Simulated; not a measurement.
Reaction (redistribution): `C=C=C([SiH3])BF` + `[AlH2][CH2][GeH3]` → `FB[CH2][GeH3]` + `C=C=[C]([AlH2])[SiH3]`

Gas-phase electronic energies from the program, PBE0-D4/def2-TZVP geometries. CCSD(T)/CBS is the MP2 limit (def2-TZVPP, def2-QZVPP) plus CCSD(T) − MP2 in def2-TZVPP, frozen cores. DFT in def2-TZVPP. For Ge outer-core shells are correlated without core-valence functions, which leaves a few kJ/mol of doubt a bond. Scalar relativity is left out up to krypton. Each species was taken in one conformer, which may not be the lowest.

```tsv
level	ΔE (kcal/mol)
r2SCAN	-3.6
MP2/def2-TZVPP	-4.2
CCSD(T)/def2-TZVPP	-3.5
CCSD/CBS(def2)	-3.4
```

Question: What does CCSD(T)/CBS give? (Estimate.)

Answer: The calculation gave: -3.4 kcal/mol. The listed levels differ from it by -0.2, -0.8, -0.1, 0.0 kcal/mol.

Largest T1 diagnostic among the species: 0.014.

CCSD(T)/CBS has its own doubt, a few kJ/mol and more with outer-core shells, so smaller differences from it don't rank the levels.

Wall-clock times of runs on species here: PBE0-D4/def2-TZVP vibrational analysis (2 runs), 99 s to 2.4 min each. They ran on 4 threads of virtual AMD Turin (where recorded). Some shared hosts; development build.
